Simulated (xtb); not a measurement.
xtb input (GFN1-xTB):

```bash
xtb mol.xyz --gfn 1 --sp --chrg 1 --uhf 1
```
mol.xyz:
```
3

Li    -1.02562525    -0.63876841    -0.86919036
O      0.28597198     0.13039418     0.24605443
H      0.78909988     0.87315175     0.63913559
```

Output:

```
-----------------------------------------------------------
     |                   =====================                   |
     |                           x T B                           |
     |                   =====================                   |
     |                         S. Grimme                         |
     |          Mulliken Center for Theoretical Chemistry        |
     |                    University of Bonn                     |
      -----------------------------------------------------------

   xtb is free software: you can redistribute it and/or modify it under
   the terms of the GNU Lesser General Public License as published by
   the Free Software Foundation, either version 3 of the License, or
   (at your option) any later version.

   xtb is distributed in the hope that it will be useful,
   but WITHOUT ANY WARRANTY; without even the implied warranty of
   MERCHANTABILITY or FITNESS FOR A PARTICULAR PURPOSE.  See the
   GNU Lesser General Public License for more details.

   Cite this work as:
   * C. Bannwarth, E. Caldeweyher, S. Ehlert, A. Hansen, P. Pracht,
     J. Seibert, S. Spicher, S. Grimme, WIREs Comput. Mol. Sci., 2020, 11,
     e01493. DOI: 10.1002/wcms.1493

   for GFN2-xTB:
   * C. Bannwarth, S. Ehlert and S. Grimme., J. Chem. Theory Comput., 2019,
     15, 1652-1671. DOI: 10.1021/acs.jctc.8b01176
   for GFN1-xTB:
   * S. Grimme, C. Bannwarth, P. Shushkov, J. Chem. Theory Comput., 2017,
     13, 1989-2009. DOI: 10.1021/acs.jctc.7b00118
   for GFN0-xTB:
   * P. Pracht, E. Caldeweyher, S. Ehlert, S. Grimme, ChemRxiv, 2019, preprint.
     DOI: 10.26434/chemrxiv.8326202.v1
   for GFN-FF:
   * S. Spicher and S. Grimme, Angew. Chem. Int. Ed., 2020, 59, 15665-15673.
     DOI: 10.1002/anie.202004239

   for ALPB and GBSA implicit solvation:
   * S. Ehlert, M. Stahn, S. Spicher, S. Grimme, J. Chem. Theory Comput.,
     2021, 17, 4250-4261. DOI: 10.1021/acs.jctc.1c00471

   for ddCOSMO and CPCM-X implicit solvation:
   * M. Stahn, S. Ehlert, S. Grimme, J. Phys. Chem. A,
     2023, XX, XXXX-XXXX. DOI: 10.1021/acs.jpca.3c04382

   for DFT-D4:
   * E. Caldeweyher, C. Bannwarth and S. Grimme, J. Chem. Phys., 2017,
     147, 034112. DOI: 10.1063/1.4993215
   * E. Caldeweyher, S. Ehlert, A. Hansen, H. Neugebauer, S. Spicher,
     C. Bannwarth and S. Grimme, J. Chem. Phys., 2019, 150, 154122.
     DOI: 10.1063/1.5090222
   * E. Caldeweyher, J.-M. Mewes, S. Ehlert and S. Grimme, Phys. Chem. Chem. Phys.
     2020, 22, 8499-8512. DOI: 10.1039/D0CP00502A

   for sTDA-xTB:
   * S. Grimme and C. Bannwarth, J. Chem. Phys., 2016, 145, 054103.
     DOI: 10.1063/1.4959605

   in the mass-spec context:
   * V. Asgeirsson, C. Bauer and S. Grimme, Chem. Sci., 2017, 8, 4879.
     DOI: 10.1039/c7sc00601b
   * J. Koopman and S. Grimme, ACS Omega 2019, 4, 12, 15120-15133.
     DOI: 10.1021/acsomega.9b02011

   for metadynamics refer to:
   * S. Grimme, J. Chem. Theory Comput., 2019, 155, 2847-2862
     DOI: 10.1021/acs.jctc.9b00143

   for SPH calculations refer to:
   * S. Spicher and S. Grimme, J. Chem. Theory Comput., 2021, 17, 1701-1714
     DOI: 10.1021/acs.jctc.0c01306

   for ONIOM refer to:
   * C. Plett, A. Katbashev, S. Ehlert, S. Grimme, M. Bursch,
     Phys. Chem. Chem. Phys., 2023, 25, 17860-17868. DOI: 10.1039/D3CP02178E

   for DIPRO refer to:
   * J. Kohn, N. Gildemeister, S. Grimme, D. Fazzi, A. Hansen,
     J. Chem. Phys., 2023, just accepted.

   for PTB refer to:
   * S. Grimme, M. Mueller, A. Hansen, J. Chem. Phys., 2023, 158, 124111.
     DOI: 10.1063/5.0137838

   with help from (in alphabetical order)
   P. Atkinson, C. Bannwarth, F. Bohle, G. Brandenburg, E. Caldeweyher
   M. Checinski, S. Dohm, S. Ehlert, S. Ehrlich, I. Gerasimov, C. Hölzer
   A. Katbashev, J. Kohn, J. Koopman, C. Lavigne, S. Lehtola, F. März, M. Müller,
   F. Musil, H. Neugebauer, J. Pisarek, C. Plett, P. Pracht, F. Pultar,
   J. Seibert, P. Shushkov, S. Spicher, M. Stahn, M. Steiner, T. Strunk,
   J. Stückrath, T. Rose, and J. Unsleber

   ID    Z sym.   atoms
    1    3 Li     1
    2    8 O      2
    3    1 H      3

           -------------------------------------------------
          |                Calculation Setup                |
           -------------------------------------------------

           -------------------------------------------------
          |                 G F N 1 - x T B                 |
           -------------------------------------------------

        Reference                      10.1021/acs.jctc.7b00118
      * Hamiltonian:
        H0-scaling (s, p, d)           1.850000    2.250000    2.000000
        zeta-weighting                 0.000000
      * Dispersion:
        s8                             2.400000
        a1                             0.630000
        a2                             5.000000
        s9                             0.000000
      * Repulsion:
        kExp                           1.500000
        rExp                           1.000000
      * Coulomb:
        alpha                          2.000000
        third order                    atomic
        anisotropic                    false
      * Halogen bond correction:
        rad-scale                      1.300000
        damping                        0.440000

          ...................................................
          :                      SETUP                      :
          :.................................................:
          :  # basis functions                  10          :
          :  # atomic orbitals                  10          :
          :  # shells                            6          :
          :  # electrons                         7          :
          :  # halogen bonds                     0          :
          :  max. iterations                   250          :
          :  Hamiltonian                  GFN1-xTB          :
          :  restarted?                      false          :
          :  GBSA solvation                  false          :
          :  PC potential                    false          :
          :  electronic temp.          300.0000000     K    :
          :  accuracy                    1.0000000          :
          :  -> integral cutoff          0.2500000E+02      :
          :  -> integral neglect         0.1000000E-07      :
          :  -> SCF convergence          0.1000000E-05 Eh   :
          :  -> wf. convergence          0.2000000E-04 e    :
          :  Broyden damping             0.4000000          :
          :  net charge                          1          :
          :  unpaired electrons                  1          :
          ...................................................

 iter      E             dE          RMSdq      gap      omega  full diag
   1     -4.9921069 -0.499211E+01  0.257E+00    6.35       0.0  T
   2     -4.9983518 -0.624485E-02  0.140E+00    7.81       1.0  T
   3     -4.9988375 -0.485695E-03  0.346E-01    8.59       1.0  T
   4     -4.9988529 -0.153633E-04  0.480E-02    8.55       1.2  T
   5     -4.9988531 -0.239542E-06  0.403E-02    8.42       1.4  T
   6     -4.9988574 -0.429222E-05  0.244E-03    8.48      23.7  T
   7     -4.9988574 -0.155506E-07  0.527E-05    8.48    1096.3  T
   8     -4.9988574 -0.777689E-11  0.786E-06    8.48    7341.2  T

   *** convergence criteria satisfied after 8 iterations ***

         #    Occupation            Energy/Eh            Energy/eV
      -------------------------------------------------------------
         1        2.0000           -1.0469608             -28.4893
         2        2.0000           -0.8786451             -23.9091
         3        1.5090           -0.8172062             -22.2373
         4        1.4910           -0.8171374             -22.2354 (HOMO)
         5                         -0.5053363             -13.7509 (LUMO)
         6                         -0.4075345             -11.0896
         7                         -0.4027310             -10.9589
         8                         -0.3808948             -10.3647
         9                         -0.1433002              -3.8994
        10                          0.1165263               3.1708
      -------------------------------------------------------------
                  HL-Gap            0.3118012 Eh            8.4845 eV
             Fermi-level           -0.7392043 Eh          -20.1148 eV

 SCC (total)                   0 d,  0 h,  0 min,  0.003 sec
 SCC setup                      ...        0 min,  0.000 sec (  4.976%)
 Dispersion                     ...        0 min,  0.000 sec (  1.902%)
 classical contributions        ...        0 min,  0.000 sec (  0.823%)
 integral evaluation            ...        0 min,  0.001 sec ( 19.505%)
 iterations                     ...        0 min,  0.002 sec ( 46.449%)
 molecular gradient             ...        0 min,  0.001 sec ( 19.412%)
 printout                       ...        0 min,  0.000 sec (  6.366%)

         :::::::::::::::::::::::::::::::::::::::::::::::::::::
         ::                     SUMMARY                     ::
         :::::::::::::::::::::::::::::::::::::::::::::::::::::
         :: total energy              -4.981882721438 Eh    ::
         :: gradient norm              0.011912731360 Eh/a0 ::
         :: HOMO-LUMO gap              8.484542083255 eV    ::
         ::.................................................::
         :: SCC energy                -4.998857403154 Eh    ::
         :: -> electrostatic           0.128388803181 Eh    ::
         :: repulsion energy           0.017204950544 Eh    ::
         :: dispersion energy         -0.000230268827 Eh    ::
         :: halogen bond corr.         0.000000000000 Eh    ::
         :: add. restraining           0.000000000000 Eh    ::
         :: total charge               1.000000000000 e     ::
         :::::::::::::::::::::::::::::::::::::::::::::::::::::

           -------------------------------------------------
          |                Property Printout                |
           -------------------------------------------------

    * Orbital Energies and Occupations

         #    Occupation            Energy/Eh            Energy/eV
      -------------------------------------------------------------
         1        2.0000           -1.0469608             -28.4893
         2        2.0000           -0.8786451             -23.9091
         3        1.5090           -0.8172062             -22.2373
         4        1.4910           -0.8171374             -22.2354 (HOMO)
         5                         -0.5053363             -13.7509 (LUMO)
         6                         -0.4075345             -11.0896
         7                         -0.4027310             -10.9589
         8                         -0.3808948             -10.3647
         9                         -0.1433002              -3.8994
        10                          0.1165263               3.1708
      -------------------------------------------------------------
                  HL-Gap            0.3118012 Eh            8.4845 eV
             Fermi-level           -0.7392043 Eh          -20.1148 eV

  Mulliken/CM5 charges         n(s)   n(p)   n(d)
     1Li    0.85207  0.94352   0.023  0.125  0.000
     2O    -0.31172 -0.56271   1.826  4.486  0.000
     3H     0.45965  0.61920   0.540  0.000  0.000

Wiberg/Mayer (AO) data.
largest (>0.10) Wiberg bond orders for each atom

 ---------------------------------------------------------------------------
     #   Z sym  total        # sym  WBO       # sym  WBO       # sym  WBO
 ---------------------------------------------------------------------------
     1   3 Li   0.268 --     2 O    0.264
     2   8 O    1.051 --     3 H    0.788     1 Li   0.264
     3   1 H    0.792 --     2 O    0.788
 ---------------------------------------------------------------------------
Note: The following floating-point exceptions are signalling: IEEE_DENORMAL
normal termination of xtb

Topologies differ in total number of bonds
Writing topology from bond orders to xtbtopo.mol

 dipole moment from electron density (au)
     X       Y       Z
  -1.1958  -0.2665  -1.0505  total (Debye):    4.102

           -------------------------------------------------
          | TOTAL ENERGY               -4.981882721438 Eh   |
          | GRADIENT NORM               0.011912731360 Eh/α |
          | HOMO-LUMO GAP               8.484542083255 eV   |
           -------------------------------------------------

------------------------------------------------------------------------
------------------------------------------------------------------------
 total:
 SCF:
```
